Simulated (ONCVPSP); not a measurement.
## Building the ONCV potential for scandium (Sc) (LDA (Perdew-Wang 92), fully relativistic).

* Element: Sc (Z = 21)
* Generator: ONCVPSP 4.0.1
* Type: optimised norm-conserving Vanderbilt (ONCV)
* Functional: LDA (Perdew-Wang 92)
* Relativity: fully relativistic
* Frozen core: [Ne]
* Valence charge: 11
* Reference configuration: 3s2 3p6 3d2 4s1
* Partial waves: 3s+4s: rc 1.85 bohr, ncon 4, nbas 8, qcut 6.2 1/bohr, 2 projectors; 3p: rc 1.70 bohr, ncon 3, nbas 6, qcut 10.1 1/bohr, 2 projectors, debl 2.3 Ha; 3d: rc 2.50 bohr, ncon 3, nbas 8, qcut 5.7 1/bohr, 2 projectors, debl 1.7 Ha
* Local potential: polynomial inside 1.45 bohr (lpopt 4, dvloc0 4 Ha)
* Core correction: Teter function, fcfact 6, rcfact 1.65

Open shells are filled in proportion to 2j + 1.

All-electron outer shells of the reference configuration (LDA (PZ), scalar-relativistic, ld1.x):

| shell | level (eV) | outermost node (bohr) | outermost maximum (bohr) |
| --- | --- | --- | --- |
| 2p | -384.73 | – | 0.23 |
| 3s | -51.77 | 0.42 | 0.93 |
| 3p | -30.77 | 0.39 | 0.97 |
| 4s | -3.68 | 1.34 | 3.22 |
| 3d | -1.51 | – | 1.15 |

Problem. Does the generator finish with these settings?

Solution. Yes, a potential is produced and its reference levels are reproduced.

Problem. Estimate the cutoffs (Ha) at which the residual kinetic energy of the hardest occupied pseudo-wave falls to 1 and 0.1 mHa per electron.

Solution. 18 Ha and 22 Ha.

Problem. What does a ghost test show?

Solution. No bound ghost flagged; no localised positive-energy state flagged.

Problem. Which valence shell sets the plane-wave cutoff?

Solution. 3p: 18 Ha for 1 mHa per electron, against 13 Ha for 3d.

Its largest configuration-test error is +65 meV (3s2 3p6 3d1 4s2). 2 of 4 tests not solved or not reliable.

Run time: the ONCVPSP run behind this took 8.8 s of wall time on one thread (processor not recorded).
